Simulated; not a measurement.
Species: Cm. Configuration: [Rn] 5f7 6d1 7s2. Calculated with a radial shooting solver on a logarithmic mesh with Libxc functionals: Dirac Kohn-Sham, XLYP, spin-unpolarised, spherical densities, point nucleus; open shells are shared between the two j in proportion to 2j + 1.

Radial electron density D(r) = 4 pi r^2 rho(r):

```
   r/bohr * D(r) (the largest magnitude, 186, reaches the edge; | marks zero)
 0.001715 |               *
   0.0024 |                      *
 0.003359 |                              *
 0.004738 |                                      *
  0.00663 |                                           *
 0.009277 |                                            *
  0.01298 |                                        *
  0.01831 |                                       *
  0.02562 |                                             *
  0.03586 |                                                      *
  0.05018 |                                                   *
  0.07078 |                                            *
  0.09904 |                                                    *
   0.1386 |                                               *
   0.1939 |                                 *
   0.2736 |                                       *
   0.3828 |                         *
   0.5357 |             *
   0.7496 |          *
    1.057 |     *
     1.48 |  *
     2.07 |*
    2.897 |*
    4.087 *
    5.719 *
    8.003 *
     11.2 *
```

D(r) has 4 maxima, at r = 0.00810, 0.0395, 0.111, 0.271 bohr, and minima at 0.0170, 0.0697, 0.195 bohr, inside which lie 2.10, 10.85, 30.23 electrons.

The calculation behind this needed 0.34 s (wall time) on one thread (processor not recorded).
